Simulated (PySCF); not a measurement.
A GIAO shielding run with PySCF (density fitting, non-relativistic, gas phase) on SMILES CCC#CC(=O)C(F)(F)F, C$_{6}$H$_{5}$F$_{3}$O:

```
$ OMP_NUM_THREADS=1 python probes_run.py task.json out

{"job": {"kind": "nmr", "xc": "PBE0", "basis": "pcSseg-1"}, "charge": 0, "multiplicity": 1}
C     -2.282138     0.964809     0.379854
C     -2.002460    -0.491197     0.003555
C     -0.594138    -0.740856    -0.129351
C      0.596786    -0.914607    -0.230750
C      1.996423    -1.091100    -0.345363
O      2.599978    -2.089088    -0.624857
C      2.741953     0.253428    -0.049996
F      2.462963     0.698845     1.186379
F      4.063633     0.138315    -0.146355
F      2.355237     1.216491    -0.903220
H     -1.893119     1.637226    -0.380451
H     -1.810751     1.210384     1.328056
H     -3.353281     1.123673     0.470877
H     -2.398995    -1.166408     0.767691
H     -2.486505    -0.741925    -0.945120
```

Hardware: 1 thread of an Intel Xeon, shared host. The job also computes population analyses, field gradients.

Problem. How large is the calculation?

Solution. 76 electrons, 195 basis functions and 1008 auxiliary functions.

Problem. How long does it take, and how much memory does it need?

Solution. 76 s of wall time, with 16 SCF cycles and 5 response iterations; peak memory 0.84 GiB. Times on a shared host scatter by some tens of per cent.
